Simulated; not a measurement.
All-electron atom: neutral dysprosium in [Xe] 4f10 6s2.

Calculated with a radial shooting solver on a logarithmic mesh with Libxc functionals: Dirac Kohn-Sham, PBE, spin-unpolarised, spherical densities, point nucleus; open shells fill j = l - 1/2 first.

Energy parts (eV):
total: -331115.88
kinetic: 363281.02
electron-nucleus: -816555.46
Hartree: 129354.95
exchange-correlation: -7196.39

Orbitals (lengths in bohr, moments of r in powers of bohr; r(90%) holds 90 % of the orbital's charge):
orbital  occ.  eigenvalue (eV)  r(90%)
1s1/2       2        -53602.48  0.0382
2s1/2       2        -8920.872   0.139
2p1/2       2        -8483.428   0.123
2p3/2       4        -7683.162   0.132
3s1/2       2        -1985.414   0.344
3p1/2       2        -1794.780   0.336
3p3/2       4        -1628.586   0.355
3d3/2       4        -1301.303   0.327
3d5/2       6        -1265.016   0.332
4s1/2       2        -392.5766   0.762
4p1/2       2        -317.4073   0.787
4p3/2       4        -280.2807   0.831
4d3/2       4        -156.6092   0.908
4d5/2       6        -149.8884   0.924
4f5/2       6          -3.4830    1.53
4f7/2       4          -2.6089    1.58
5s1/2       2         -48.7953    1.88
5p1/2       2         -28.6360    2.17
5p3/2       4         -23.9633    2.34
6s1/2       2          -3.7461    6.12

The highest occupied level is 4f7/2 at -2.609 eV. The density falls to 0.001 e/bohr^3 at r = 5.16 bohr.

Time and hardware: the calculation behind this took 0.21 s of wall time on one thread (processor not recorded).
